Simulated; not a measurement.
Two structures of C$_{2}$H$_{7}$AlO$_{2}$, closed shell, reached by relaxing down either side of one saddle point (PBE0-D4/def2-TZVP). Energies are electronic, without zero-point energy. Basis: def2-TZVPP and def2-QZVPP; cores frozen in the correlated methods. Extrapolation: Hartree–Fock as exp(−7.88 √X), correlation as X^−2.97. First:

Al1  (-0.608, -0.577, 0.743)
C2  (0.340, 0.965, 0.034)
C3  (0.996, 0.774, -1.334)
H4  (1.734, -0.031, -1.319)
O5  (-1.348, -0.446, 2.266)
O6  (-0.665, -2.000, -0.182)
H7  (-0.368, 1.803, 0.005)
H8  (1.087, 1.265, 0.778)
H9  (1.507, 1.682, -1.669)
H10  (0.263, 0.510, -2.100)
H11  (-1.838, -1.135, 2.708)
H12  (-1.101, -2.810, 0.070)
(Å)

Second:

```xyz
12
angstrom
Al 0.1172 -1.0610 0.4797
C -0.1004 1.4739 -0.1889
C 0.7632 0.9460 -1.0555
H 1.5078 -1.6650 0.0303
O -0.0278 -0.5075 2.0883
O -1.3326 -1.4747 -0.3341
H -1.1712 1.3807 -0.3375
H 0.2344 2.0077 0.6922
H 1.8348 1.0428 -0.9233
H 0.4231 0.4218 -1.9425
H -0.8866 -0.4105 2.4962
H -1.3620 -2.1540 -1.0046
```

Which bonds change from the first to the second?

C₂H₇AlO₂ ([CH3][CH2][Al]([OH])[OH]) → AlH₃O₂ ([OH][AlH][OH]) + C₂H₄ (C=C); bonds formed: Al1–H4; bonds broken: Al1–C2, C3–H4.

Give the saddle point's structure and its height above each. (To be estimated.)

Computed: 193.6 kJ/mol above the first and 89.5 kJ/mol above the second (CCSD(T) at an estimated basis limit (MP2 extrapolated from triple and quadruple zeta, plus CCSD(T) − MP2 in triple zeta)).
| atom | x (Å) | y (Å) | z (Å) |
| --- | --- | --- | --- |
| Al1 | -0.2057 | -0.6810 | 0.3868 |
| C2 | -0.1996 | 1.3051 | -0.3306 |
| C3 | 0.9640 | 0.7571 | -0.8719 |
| H4 | 1.2264 | -0.8924 | -0.4463 |
| O5 | 0.1763 | -0.7800 | 2.0492 |
| O6 | -1.5469 | -1.4241 | -0.3716 |
| H7 | -1.0879 | 1.3802 | -0.9463 |
| H8 | -0.1261 | 1.9378 | 0.5457 |
| H9 | 1.9327 | 0.9736 | -0.4369 |
| H10 | 0.9938 | 0.4362 | -1.9066 |
| H11 | -0.4899 | -0.6373 | 2.7186 |
| H12 | -1.6371 | -2.3749 | -0.3900 |

No T1 diagnostic of these runs exceeds 0.015.

Such eliminations are a main way in which metal alkyl precursors decompose in metal-organic vapour deposition.

Labels in which every atom is bracketed show which atoms are joined, not bond orders.

For scale, one of the runs: CCSD(T)/def2-TZVPP, 264 basis functions, launched by `dft run in.yaml --threads 8 --pin off --events-out ev --progress --plain --max-ram 19148MiB`. Hardware: 8 CPU threads of an Arm Neoverse V1, shared host. Wall time 100 s; peak host memory 6.6 GiB.
